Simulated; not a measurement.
`O=C[SiH](O)S` + CH₃OH → `CO[SiH](O)C=O` + H₂S  (ligand exchange at the Si–S bond)

Gas-phase electronic energies from the program, PBE0-D4/def2-TZVP geometries. CCSD(T)/CBS adds triple-zeta CCSD(T) − MP2 to the extrapolated MP2 energy (def2 sets, frozen cores). This one scheme is used for every species. Each species was taken in one conformer, which may not be the lowest.

`O=C[SiH](O)S`:

```xyz
9

O    -0.593   -1.855    0.679
C    -0.642   -1.150   -0.303
Si    0.538    0.366   -0.379
O     1.480    0.168    0.940
S    -0.623    2.145   -0.409
H    -1.384   -1.371   -1.102
H     1.326    0.422   -1.631
H     1.192   -0.574    1.486
H    -1.293    1.849    0.719
```

CH₃OH:

Cartesian coordinates in Å:
```
C 0.016 -0.332 -0.128
O 0.487 0.844 0.488
H 0.850 -1.034 -0.157
H -0.318 -0.159 -1.159
H -0.803 -0.799 0.433
H -0.232 1.479 0.523
```

`CO[SiH](O)C=O`:

Cartesian coordinates in Å:
```
C 1.291 -1.314 1.045
O 0.215 -0.905 0.228
Si -0.290 0.631 0.030
O 0.690 1.588 -0.857
C -1.886 0.466 -1.023
O -1.895 0.974 -2.121
H 1.195 -2.385 1.229
H 1.284 -0.791 2.008
H 2.247 -1.125 0.548
H -0.468 1.263 1.361
H 0.401 1.694 -1.770
H -2.784 -0.096 -0.678
```

H₂S:

Z-matrix (Å, degrees):
```
S
H 1 1.341
H 1 1.341 2 92.3
```

```json
{"species": "`O=C[SiH](O)S`", "CCSD(T)/CBS(def2) energy (Eh)": "-877.71522"}
{"species": "CH₃OH", "CCSD(T)/CBS(def2) energy (Eh)": "-115.61712"}
{"species": "`CO[SiH](O)C=O`", "CCSD(T)/CBS(def2) energy (Eh)": "-594.37644"}
{"species": "H₂S", "CCSD(T)/CBS(def2) energy (Eh)": "-398.97279"}
```

Problem. Work out ΔE.

Solution. ΔE = (-594.37644) + (-398.97279) − (-877.71522) − (-115.61712) = -0.01689 Eh = -0.46 eV.

Largest T1 diagnostic among the species: 0.014.

From PBE to PBE0 (25 % exact exchange), in def2-TZVPP and without D4, ΔE moves by −0.05 eV. In def2-TZVPP, CCSD(T) changes the Hartree–Fock value by +0.13 eV (the triples alone add +0.03 eV) and MP2 changes it by +0.16 eV.

Wall times of runs on species here (3 to 12 atoms): PBE0-D4/def2-TZVPP single point (4 runs), 0.25 to 3.6 s each on 2 to 4 threads; PBE0-D4/def2-TZVP vibrational analysis (2 runs), 2.9 to 29 s each on 2 threads; PBE0-D4/def2-TZVP relaxation (4 runs), 0.6 to 66 s each on 2 to 4 threads; CCSD(T)/def2-TZVPP single point (4 runs), 0.3 s to 5.5 min each on 2 to 4 threads. They ran on Arm Neoverse V2 or Intel Xeon Platinum 8488C (where recorded). Some hosts were shared, and the program was a development build.
